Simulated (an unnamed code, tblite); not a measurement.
Forces on SnEtMe3 (C₅H₁₄Sn) at its r2SCAN-D4/def2-SVP geometry. The state is a singlet with charge 0.

In the def2 sets Sn takes a core potential; there is no spin–orbit coupling. The xTB rows come from tblite.

GFN1-xTB (tblite), largest force 0.70 eV/Å:

```xyz
20
positions Å, forces eV/Å
C    -0.018   -0.659   -1.624    0.264   -0.303   -0.393
C    -1.357   -0.184   -2.187   -0.392    0.152   -0.141
C     0.404    2.164    0.472    0.027    0.676    0.046
C     2.196   -0.813    1.157    0.607   -0.262    0.243
C    -1.307   -0.676    1.668   -0.497   -0.198    0.417
Sn    0.330    0.000    0.421   -0.104    0.007   -0.112
H     0.046   -1.761   -1.636   -0.136    0.448   -0.094
H     0.821   -0.293   -2.241   -0.439   -0.125    0.143
H    -1.516   -0.527   -3.224    0.199    0.026    0.321
H    -2.205   -0.558   -1.589    0.380    0.077   -0.128
H    -1.429    0.917   -2.197    0.142   -0.380    0.062
H     0.563    2.517    1.503   -0.069   -0.103   -0.490
H    -0.541    2.589    0.101    0.455   -0.146    0.173
H     1.226    2.538   -0.156   -0.393   -0.120    0.300
H     2.384   -0.474    2.187   -0.043   -0.184   -0.476
H     3.034   -0.485    0.523   -0.349   -0.181    0.326
H     2.164   -1.913    1.151    0.068    0.506    0.024
H    -1.122   -0.411    2.720   -0.138   -0.150   -0.467
H    -1.422   -1.768    1.598    0.011    0.509    0.066
H    -2.250   -0.203    1.352    0.408   -0.251    0.182
```

GFN2-xTB (tblite), largest force 0.70 eV/Å:

```
C 0.041 -0.244 -0.538
C -0.305 0.095 -0.161
C 0.028 0.668 0.047
C 0.602 -0.264 0.234
C -0.490 -0.196 0.415
Sn -0.058 0.046 0.037
H -0.142 0.445 -0.109
H -0.445 -0.127 0.128
H 0.210 0.069 0.436
H 0.452 0.103 -0.201
H 0.145 -0.484 0.041
H -0.073 -0.094 -0.511
H 0.466 -0.132 0.186
H -0.399 -0.107 0.310
H -0.035 -0.200 -0.502
H -0.342 -0.196 0.351
H 0.092 0.519 0.037
H -0.154 -0.160 -0.480
H 0.001 0.513 0.080
H 0.407 -0.256 0.201
```

PBE-D4/def2-TZVP (unnamed code), largest force 0.18 eV/Å:

```
C 0.116 -0.099 -0.091
C -0.123 0.047 -0.043
C 0.006 0.150 0.007
C 0.134 -0.056 0.058
C -0.114 -0.046 0.092
Sn 0.006 -0.008 -0.008
H -0.011 0.090 0.020
H -0.066 -0.015 0.063
H 0.015 0.015 0.055
H 0.047 0.024 -0.034
H 0.003 -0.061 0.001
H -0.011 -0.037 -0.071
H 0.063 -0.039 0.023
H -0.055 -0.039 0.041
H -0.024 -0.019 -0.076
H -0.066 -0.018 0.040
H -0.007 0.079 -0.003
H -0.004 -0.014 -0.085
H 0.019 0.080 -0.002
H 0.074 -0.033 0.015
```

Wall times with 20 atoms in the input: PBE-D4/def2-TZVP single point in the unnamed code, 4.1 s on 4 threads, on Arm Neoverse V2. Each time covers all that its run computed. The hosts were shared with other jobs. The unnamed code was a development build.
